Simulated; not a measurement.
A set of 12 reactions (group exchange), with CCSD(T)/CBS values in kJ/mol:

```csv
reaction,ΔE
`O[BH][GaH2]` + `BC` → `C[BH][GaH2]` + `BO`,-10.5
`[SeH]C1OCS1` + `CC(C)=N` → `CC(=N)C[SeH]` + `C1OCS1`,15.2
`[SiH3]C[SiH2]Br` + `N[SiH]1C[SiH2]1` → `N[Si@@H]1[SiH2][C@H]1[SiH3]` + `C[SiH2]Br`,-26.6
`CCOC(F)F` + `C[SiH](O)[SiH3]` → `CC[SiH](O)[SiH3]` + `COC(F)F`,23.9
`[NH2][SbH][OH]` + `C#C[SiH2]N` → `N[SiH2][SbH][OH]` + `C#CN`,85.3
`O[SiH2]OC[SiH3]` + `NCC(F)F` → `O[SiH2]C(F)F` + `NCOC[SiH3]`,175.4
`O[CH2][AlH][Cl]` + `C[SiH3]` → `C[SiH2][AlH][CH2]O` + HCl,168.1
`C#C[SiH](O)F` + `NCOCO` → `NCO[SiH](O)F` + `C#CCO`,-106.3
`[NH2][In]([SH])[Br]` + CH₄ → `[CH3][In]([NH2])[Br]` + H₂S,102.2
`CCB(O)O` + `C[CH](N)[SbH2]` → `O[B](O)[SbH2]` + `CCC(C)N`,12.1
`N[SiH](O)[Si](N)(F)F` + CH₃SH → `N[SiH](F)F` + `CS[SiH](N)O`,-87.7
`CB[SiH2]S` + `CCl` → `S[SiH2]BCCl` + CH₄,-20.7
```

Calculated with an electronic-structure code (gas phase, PBE0-D4/def2-TZVP geometries, no zero-point term in ΔE). CCSD(T)/CBS adds triple-zeta CCSD(T) − MP2 to the extrapolated MP2 energy (def2 sets, frozen cores). This one scheme is used for every species. DFT in def2-TZVPP. B3LYP here is the variant with VWN-RPA as its local correlation; programs differ in this. def2 core potentials past Kr. For Br, Ga, In, Sb, Se outer-core shells are correlated without core-valence functions, which leaves a few kJ/mol of doubt a bond. Scalar relativity is left out up to krypton. Each species was taken in one conformer, which may not be the lowest. Close contacts that the SMILES don't draw, and that count in the energies: Cl···B 2.14 Å in `S[SiH2]BCCl`.

(1) Give the mean, mean absolute and largest difference (level minus CCSD(T)/CBS, kJ/mol) for: r2SCAN-D4, PBE0-D4, B3LYP-D4, ωB97X-V, ωB97M-V, PBE, r2SCAN, CCSD/def2-TZVPP, HF/def2-QZVPP, MP2/def2-QZVPP, SCS-MP2/def2-QZVPP, HF/CBS(def2), MP2/CBS(def2), CCSD/CBS(def2). (Best estimate.)

The largest T1 diagnostic in the set is 0.014, for `[NH2][SbH][OH]` (customary mark 0.02).

CCSD(T)/CBS is a level of theory with its own doubt, and the functionals carry their triple-zeta basis error, so these figures describe this set and don't rank the functionals.

Results:

(1) The program gave:
```json
{"level": "r2SCAN-D4", "mean": "0.2", "mean absolute": "4.1", "largest": "-15.3"}
{"level": "PBE0-D4", "mean": "-2.8", "mean absolute": "5.9", "largest": "-30.2"}
{"level": "B3LYP-D4", "mean": "-0.2", "mean absolute": "4.6", "largest": "-17.0"}
{"level": "ωB97X-V", "mean": "-0.4", "mean absolute": "3.7", "largest": "-12.3"}
{"level": "ωB97M-V", "mean": "-0.3", "mean absolute": "2.4", "largest": "-8.7"}
{"level": "PBE", "mean": "-2.1", "mean absolute": "8.3", "largest": "-29.4"}
{"level": "r2SCAN", "mean": "0.5", "mean absolute": "4.1", "largest": "-14.9"}
{"level": "CCSD/def2-TZVPP", "mean": "0.2", "mean absolute": "2.2", "largest": "7.0"}
{"level": "HF/def2-QZVPP", "mean": "4.6", "mean absolute": "9.6", "largest": "35.1"}
{"level": "MP2/def2-QZVPP", "mean": "0.1", "mean absolute": "3.9", "largest": "-9.8"}
{"level": "SCS-MP2/def2-QZVPP", "mean": "1.3", "mean absolute": "3.1", "largest": "9.3"}
{"level": "HF/CBS(def2)", "mean": "4.6", "mean absolute": "9.6", "largest": "35.2"}
{"level": "MP2/CBS(def2)", "mean": "0.2", "mean absolute": "4.3", "largest": "10.8"}
{"level": "CCSD/CBS(def2)", "mean": "0.5", "mean absolute": "1.7", "largest": "7.5"}
```

Wall-clock times of runs on species here (2 to 16 atoms): PBE0-D4/def2-TZVPP single point (47 runs), 0.2 to 8.5 s each on 2 to 4 threads, plus one NVIDIA H100 GPU for 2 of the runs; r2SCAN-D4/def2-TZVPP single point (47 runs), 0.45 to 10 s each on 2 to 4 threads, plus one NVIDIA H100 GPU for 2 of the runs; wB97X-V/def2-TZVPP single point (47 runs), 0.45 to 20 s each on 2 to 4 threads, plus one NVIDIA H100 GPU for 2 of the runs; wB97M-V/def2-TZVPP single point (47 runs), 0.7 to 23 s each on 2 to 4 threads, plus one NVIDIA H100 GPU for 2 of the runs; PBE0-D4/def2-TZVP relaxation (47 runs), 0.6 s to 3 min each on 2 to 4 threads, plus one NVIDIA H100 GPU for 3 of the runs; CCSD(T)/def2-TZVPP single point (47 runs), 0.25 s to 15 min each on 2 to 4 threads, plus one NVIDIA H100 GPU for 5 of the runs. They ran on various AMD EPYC, Arm Neoverse and Intel Xeon processors (where recorded). Some hosts and some GPUs were shared with other jobs. The program was a development build.
